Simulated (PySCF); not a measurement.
# How exact exchange moves a shielding

Molecule: SMILES F[C@H]1[SiH2]C=C[Se]1, C₃H₅FSeSi.

Atoms are numbered as in `[F:1][C@H:2]1[SiH2:3][CH:4]=[CH:5][Se:6]1`. Each H is labelled by its parent atom. Ha(Si3) is cis to F1 on the ring; Hb(Si3) is trans to F1 on the ring.

GIAO shieldings (ppm, equivalent atoms averaged) in PySCF 2.14.0 with density-fitted response routines on the PBE0-D3(BJ)/def2-SVP geometry, basis pcSseg-1, gas phase, non-relativistic:

```csv
functional,exact exchange (%),σ(F1),σ(C2),σ(Si3),σ(Se6)
BLYP,0,360.5,73.4,342.3,1036.3
BP86,0,362.8,79.4,349.1,1085.3
PBE,0,361.5,80.2,350.4,1094.9
B3LYP,20,381.2,81.8,355.0,1120.8
PBE0,25,386.3,90.2,366.3,1200.3
BHandHLYP,50,405.6,93.1,375.1,1247.2
HF,100,436.4,111.1,411.4,1469.0
```

Q: Fit each shielding as a line in the percentage of exact exchange.

A: σ(F1) = 363.7 + 0.76 x (rms 2.9 ppm); σ(C2) = 77.8 + 0.33 x (rms 2.8 ppm); σ(Si3) = 346.6 + 0.63 x (rms 3.5 ppm); σ(Se6) = 1069.8 + 3.92 x (rms 24.5 ppm). The functionals also differ in their semilocal parts, which the line can't hold; Hartree–Fock has no correlation at all.

Q: What does the line predict for mPW1PW91 (25 %), and what does the run give?

A: σ(F1): 382.7 predicted, 386.7 computed; σ(C2): 86.0 predicted, 89.2 computed; σ(Si3): 362.4 predicted, 364.6 computed; σ(Se6): 1167.8 predicted, 1190.1 computed ppm.

Cost: 8 timed runs behind this (inputs of 11 atoms) needed 8.3 to 22 s of wall time each (median 16 s), on one thread of Arm Neoverse V2 or Intel Xeon Platinum 8488C. Among them: HF/pcSseg-1 NMR shielding, 8.3 s; mPW1PW91/pcSseg-1 NMR shielding, 16 s; BLYP/pcSseg-1 NMR shielding, 21 s; PBE/pcSseg-1 NMR shielding, 22 s. This isn't a like-for-like benchmark. The hosts were shared with other jobs.
